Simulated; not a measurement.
`BCBS` + H–F → `FBS` + `BC` at 700 K and 1 bar (ligand exchange at a B–C bond).

Calculated with an electronic-structure code (gas phase, PBE0-D4/def2-TZVP geometries, no zero-point term in ΔE). CCSD(T)/CBS is the MP2 limit (def2-TZVPP, def2-QZVPP) plus CCSD(T) − MP2 in def2-TZVPP, frozen cores. This one scheme is used for every species. One conformer a species, not always the lowest.

```json
{"species": "`BCBS`", "CCSD(T)/CBS energy (Eh)": "-489.03837", "H − E (kJ/mol)": "255.0", "S (J/(mol·K))": "430.2"}
{"species": "H–F", "CCSD(T)/CBS energy (Eh)": "-100.39570", "H − E (kJ/mol)": "45.2", "S (J/(mol·K))": "198.5"}
{"species": "`FBS`", "CCSD(T)/CBS energy (Eh)": "-523.64132", "H − E (kJ/mol)": "106.5", "S (J/(mol·K))": "326.5"}
{"species": "`BC`", "CCSD(T)/CBS energy (Eh)": "-65.83255", "H − E (kJ/mol)": "189.6", "S (J/(mol·K))": "311.0"}
```

H − E and S are ideal-gas, rigid-rotor, harmonic terms from PBE0-D4/def2-TZVP, for one conformer and one mirror image of each species. 1 Eh = 2625.50 kJ/mol, R = 8.31446 J/(mol·K).

Question: By hand: ΔE, ΔH, ΔS and ΔG.

Answer: ΔE = (-523.64132) + (-65.83255) − (-489.03837) − (-100.39570) = -0.03980 Eh = -104.5 kJ/mol. Δ(H − E) = 106.5 + 189.6 − 255.0 − 45.2 = -4.1, so ΔH = -108.6 kJ/mol. ΔS = 326.5 + 311.0 − 430.2 − 198.5 = 8.8 J/(mol·K). ΔG = -108.6 − 700 × (8.8)/1000 = -114.8 kJ/mol.

Question: By hand: the equilibrium constant, and the temperature at which ΔG would vanish if ΔH and ΔS stayed fixed.

Answer: log₁₀ K = −ΔG/(RT ln 10) = 8.6. ΔH and −TΔS have one sign here, so there is no such temperature.

The number of gas molecules stays the same, so ΔS is small and ΔH decides. A doubt of 5 kJ/mol in ΔE shifts log₁₀ K by 0.4 here. Other conformers and mirror images would add mixing entropy, several J/(mol·K) or more a flexible species. Modes under 60 cm⁻¹, often nearly free rotors, make the harmonic entropy too high. These are equilibria of isolated gas molecules and say nothing of rates. Largest T1 diagnostic: 0.014 (customary marks: 0.02 for closed shells, 0.045 for open ones).

ΔS is within the doubt of such terms, so its sign, and with it that verdict, could turn.

Wall times of runs on species here (2 to 10 atoms): PBE0-D4/def2-TZVPP single point (4 runs), 0.15 to 9.6 s each on 2 threads; CCSD(T)/def2-TZVPP single point (4 runs), 0.25 s to 2.2 min each on 2 threads; CCSD(T)/def2-QZVPP single point (3 runs), 0.75 s to 3.1 min each on 2 threads, plus one NVIDIA H100 GPU for one of the runs; PBE0-D4/def2-TZVP relaxation (4 runs), 0.76 s to 5.3 min each on 2 threads; PBE0-D4/def2-TZVP vibrational analysis (4 runs), 1.2 s to 5.5 min each on 2 threads; MP2/def2-QZVPP single point, 55 s on 2 threads. The processor was Intel Xeon at 2.5 GHz (where recorded). Some hosts and some GPUs were shared, so the times are rough. The program was a development build.
